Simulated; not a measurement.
Species: the fluorine ion F3+. Configuration: [He] 2s2 2p2.

Calculated with a radial shooting solver on a logarithmic mesh with Libxc functionals: scalar-relativistic Kohn-Sham, r2SCAN, spin-polarised, spherical densities, finite nucleus; open shells are filled with parallel spins first; meta-GGA in the generalised Kohn-Sham scheme; Fermi nuclear charge, rms radius 2.8976 fm.

Energy parts (hartree):
total: -95.53463
kinetic: 95.55943
electron-nucleus: -213.84309
Hartree: 31.28680
exchange-correlation: -8.53777

Orbitals (lengths in bohr, moments of r in powers of bohr):
1s up: occ. 1; eigenvalue (hartree) -27.51313; <r^4> 0.004599
1s down: occ. 1; eigenvalue (hartree) -27.40301; <r^4> 0.004466
2s up: occ. 1; eigenvalue (hartree) -3.51228; <r^4> 1.388
2s down: occ. 1; eigenvalue (hartree) -3.23872; <r^4> 1.574
2p up: occ. 2; eigenvalue (hartree) -2.79101; <r^4> 1.385
2p down: occ. 0; eigenvalue (hartree) -2.49508; <r^4> 1.676

The highest occupied level is 2p up at -75.947 eV. The electron density at the nucleus is 472.7 e/bohr^3 (large components only). The density falls to 0.001 e/bohr^3 at r = 2.23 bohr. For comparison, the ionisation energy in NIST's Atomic Spectra Database is 87.18 eV (semi-empirical). In exact Kohn-Sham theory the highest level is minus the ionisation energy, but local and semilocal functionals leave it too shallow, through self-interaction and a potential that decays too fast; potentials with the right tail come closer. Spin moment in Bohr magnetons: 2. Summed over all electrons, <r^2> = 3.560 bohr^2, which gives a Langevin (diamagnetic) susceptibility term of -2.82 x 10^-6 cm^3/mol.

Cost: the calculation behind this needed 0.08 s on one thread (processor not recorded).
